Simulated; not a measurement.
Computed with an electronic-structure code on PBE0-D4/def2-TZVP structures; ΔE is electronic, products minus reactants. CCSD(T)/CBS is the MP2 limit (def2-TZVPP, def2-QZVPP) plus CCSD(T) − MP2 in def2-TZVPP, frozen cores. Functionals use def2-TZVPP. B3LYP here is the variant with VWN-RPA as its local correlation; programs differ in this. Each species was taken in one conformer, which may not be the lowest.

`CN[SiH](C)F` + `N[SiH](Cl)Cl` → `C[SiH](F)N[SiH](Cl)Cl` + CH₃NH₂  (ligand exchange at the Si–N bond)

`CN[SiH](C)F`:

```xyz
13

C     1.660    0.742   -0.229
N     0.265    1.128   -0.271
Si   -1.073    0.084   -0.363
C    -0.909   -1.341    0.812
F    -1.271   -0.571   -1.822
H     1.751   -0.275    0.156
H     2.229    1.391    0.443
H     2.141    0.764   -1.214
H     0.122    2.088   -0.540
H    -2.274    0.923   -0.135
H    -0.042   -1.962    0.571
H    -1.793   -1.980    0.752
H    -0.805   -0.991    1.841
```

`N[SiH](Cl)Cl`:

Cartesian coordinates in Å:
```
N 0.625 -0.601 -0.697
Si -0.381 0.413 0.209
Cl -2.156 -0.558 0.471
Cl 0.323 0.891 2.081
H 0.676 -1.586 -0.495
H 1.492 -0.249 -1.072
H -0.580 1.690 -0.497
```

`C[SiH](F)N[SiH](Cl)Cl`:

```xyz
13

C     0.551   -0.700   -1.583
Si    1.006    0.732   -0.508
F     0.670    2.083   -1.299
N     0.119    0.676    0.969
Si   -1.307   -0.177    1.335
Cl   -2.193    0.710    2.946
Cl   -0.945   -2.135    1.822
H     1.103   -0.654   -2.524
H     0.786   -1.648   -1.093
H    -0.515   -0.695   -1.824
H     2.448    0.811   -0.180
H     0.514    1.192    1.743
H    -2.238   -0.196    0.196
```

CH₃NH₂:

```xyz
7

C    -0.342   -0.258    0.374
N     0.539    0.107   -0.723
H    -0.580    0.554    1.077
H     0.109   -1.072    0.945
H    -1.284   -0.636   -0.029
H     1.423    0.450   -0.371
H     0.134    0.854   -1.272
```

```csv
level,ΔE (kJ/mol),difference from CCSD(T)/CBS
PBE0-D4,-5.9,1.0
B3LYP-D4,-6.0,0.9
ωB97X-V,-5.2,1.7
B2PLYP,-3.0,3.9
PBE,-0.9,6.0
PBE0,-2.1,4.8
SCS-MP2/def2-TZVPP,-7.0,-0.1
MP2/def2-QZVPP,-6.9,0.0
HF/CBS(def2),-3.8,3.1
MP2/CBS(def2),-6.5,0.4
CCSD(T)/CBS,-6.9,0
```

Largest T1 diagnostic among the species: 0.010.

The D4 term adds −6.0 kJ/mol with B3LYP and −3.8 kJ/mol with PBE0; it sums over pairs of atoms, weighted by their polarisabilities, and B3LYP, whose exchange is more repulsive, gets the larger term. In def2-TZVPP, CCSD(T) changes the Hartree–Fock value by −4.1 kJ/mol (the triples alone add −0.9 kJ/mol) and MP2 changes it by −3.6 kJ/mol.

CCSD(T)/CBS has its own doubt, a few kJ/mol and more with outer-core shells, so smaller differences from it don't rank the levels.

Wall times of runs on species here (7 to 13 atoms): PBE0-D4/def2-TZVPP single point (4 runs), 1.1 to 8 s each on 2 to 4 threads, plus one NVIDIA H100 GPU for one of the runs; wB97X-V/def2-TZVPP single point (4 runs), 3.4 to 18 s each on 2 to 4 threads, plus one NVIDIA H100 GPU for one of the runs; CCSD(T)/def2-TZVPP single point (4 runs), 4.2 s to 5.2 min each on 2 to 4 threads, plus one NVIDIA H100 GPU for 2 of the runs; PBE0-D4/def2-TZVP vibrational analysis (3 runs), 25 s to 3.5 min each on 2 to 4 threads. They ran on AMD EPYC 7R13 or Arm Neoverse V1 (where recorded). Some hosts and some GPUs were shared, and the program was a development build.
